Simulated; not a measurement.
The numbers below are computed, except where a source is named.
Species: Np III. Configuration: [Xe] 4f14 5d10 5f5 6p6 7p2 (not the ground configuration). Code: a radial shooting solver on a logarithmic mesh with Libxc functionals. Model: Dirac Kohn-Sham, AM05, spin-unpolarised, spherical densities, finite nucleus; open shells are shared between the two j in proportion to 2j + 1; Fermi nuclear charge, rms radius 5.7436 fm.

Radial electron density D(r) = 4 pi r^2 rho(r):

| r (bohr) | D(r) (e/bohr) |
|---|---|
| 0.0008711 | 20.23 |
| 0.0012 | 30.60 |
| 0.001652 | 45.14 |
| 0.002275 | 64.42 |
| 0.003133 | 87.96 |
| 0.004314 | 113.1 |
| 0.005942 | 134.5 |
| 0.008182 | 144.8 |
| 0.01127 | 140.3 |
| 0.01552 | 129.0 |
| 0.02137 | 131.3 |
| 0.02943 | 158.1 |
| 0.04053 | 180.3 |
| 0.05581 | 162.7 |
| 0.07686 | 146.6 |
| 0.1058 | 172.4 |
| 0.1458 | 153.2 |
| 0.2007 | 109.0 |
| 0.2764 | 126.6 |
| 0.3807 | 92.67 |
| 0.5243 | 45.97 |
| 0.722 | 38.10 |
| 0.9942 | 22.20 |
| 1.369 | 11.41 |
| 1.886 | 5.661 |
| 2.597 | 1.656 |
| 3.576 | 0.8404 |
| 4.924 | 0.4387 |
| 6.782 | 0.06595 |
| 9.339 | 0.002103 |

D(r) has 4 maxima, at r = 0.00865, 0.0415, 0.116, 0.285 bohr, and minima at 0.0178, 0.0733, 0.206 bohr, inside which lie 2.07, 10.91, 30.23 electrons.

Cost: the run behind this took 0.21 s (wall time) on one thread (processor not recorded).
